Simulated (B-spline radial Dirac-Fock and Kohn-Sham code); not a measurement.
ΔSCF core binding energies without Breit or QED terms, calculated with a radial finite-basis atomic code.

A sound run for Rf⁴⁺, configuration [Rn] 5f14 (predicted ground configuration): The ground state converged in 10 iterations, with total energy -38690.10884 Ha, virial ratio 1.75449 and highest orbital energy -64.42 eV. ΔSCF binding energies: K (1s) 157990.6 eV, L3 (2p3/2) 23006.3 eV, M5 (3d5/2) 5071.6 eV.

A second run, with one unsound setting: The ground state converged in 10 iterations, with total energy -38689.22154 Ha, virial ratio 1.75462 and highest orbital energy -64.32 eV. ΔSCF binding energies: K (1s) 157989.1 eV, L3 (2p3/2) 23006.5 eV, M5 (3d5/2) 5071.4 eV.

```
iter   energy (Ha)        error
   1   -38679.82610103  6.19e+00
   2   -38687.17630640  3.98e-01
   3   -38689.12366311  1.48e-01
   4   -38689.20892410  6.10e-02
   5   -38689.22051630  1.66e-02
   6   -38689.22152548  1.22e-03
   7   -38689.22153855  3.48e-04
   8   -38689.22154038  1.83e-04
   9   -38689.22154087  3.26e-06
  10   -38689.22154087  8.92e-07
```

Q: Which fault fits the second run best?
A. too few iterations
B. speed of light below Z
C. too few quadrature points
D. unbound anion

A: C. The input had points = 2: points is too small to integrate the splines.
